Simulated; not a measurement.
Trend from V+ to Db+: ionisation energy by Delta-SCF between NIST ground configurations, and size. All-electron calculation, scalar-relativistic Kohn-Sham, PBEsol, spin-unpolarised, spherical densities, point nucleus. Program: a radial shooting solver on a logarithmic mesh with Libxc functionals.

species      configuration  IE (eV)  NIST (eV)       kind  -e(HOMO) (eV)  outermost  <r> outermost (bohr)
V+                [Ar] 3d4   14.789      14.63       exp.     8.950 (3d)         3d                  1.55
Nb+               [Kr] 4d4   14.029     14.320  semi-emp.     9.305 (4d)         4d                  2.06
Ta+      [Xe] 4f14 5d3 6s1   14.977       16.2  semi-emp.    10.533 (5d)         6s                  3.06
Db+      [Rn] 5f14 6d2 7s2   17.076         14     theory    10.677 (6d)         7s                  2.88

Reference values: NIST Atomic Spectra Database (exp. = measured, semi-emp. = semi-empirical, theory = theoretical value adopted there). Spin polarisation and multiplet splitting are left out, so open shells lie too high by an amount that depends on their filling. Spin-orbit splitting is averaged out at the scalar-relativistic level.

Beside tabulated values, note that spin-unpolarised runs miss the spin-polarisation part of the exchange energy of open shells, and scalar-relativistic runs lack spin-orbit coupling.

Cost: 8 timed runs behind this needed 0.1 to 0.29 s of wall time each (median 0.18 s), on one thread (processor not recorded).
